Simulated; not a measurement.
The numbers below are computed, except where a source is named.
Effect of the nuclear size on the actinium ion Ac2+, [Rn] 7s1. Level of theory: Dirac Kohn-Sham, PBE, spin-unpolarised, spherical densities, finite nucleus; Fermi nuclear charge, rms radius 5.6697 fm (a radial shooting solver on a logarithmic mesh with Libxc functionals). The rms radius is varied about that value; shifts are against it.

| rms radius (fm) | total energy shift (eV) | density at nucleus (e/bohr^3) | 1s1/2 shift (meV) | 2s1/2 shift (meV) | 5p1/2 shift (meV) | 6s1/2 shift (meV) | 6p1/2 shift (meV) | 7s1/2 shift (meV) | 7p1/2 (empty) shift (meV) |
|---|---|---|---|---|---|---|---|---|---|
| 4.6208 | -91.0 | 5.394e+06 | -35600 | -5800 | -0.293 | -15.1 | 1.16 | -2.38 | 0.436 |
| 5.3238 | -31.0 | 5.009e+06 | -12100 | -1980 | -0.105 | -5.13 | 0.396 | -0.811 | 0.148 |
| 5.6697 | 0 | 4.846e+06 | 0.000 | 0.000 | 0.000 | 0.000 | 0.000 | 0.000 | 0.000 |
| 5.9248 | 23.5 | 4.736e+06 | 9170 | 1500 | 0.083 | 3.88 | -0.299 | 0.614 | -0.112 |
| 6.7866 | 106 | 4.409e+06 | 41500 | 6770 | 0.397 | 17.6 | -1.35 | 2.78 | -0.507 |

Slopes of the eigenvalues against <r^2> in GHz/fm^2, as finite differences over the two radii next to the reference (eigenvalue slopes, not the field-shift constants of lines): 1s1/2 761000, 2s1/2 124000, 5p1/2 6.72, 6s1/2 322, 6p1/2 -24.9, 7s1/2 51.0, 7p1/2 (empty) -9.31.

Cost: 5 timed runs behind this took 0.18 s of wall time each, on one thread (processor not recorded).
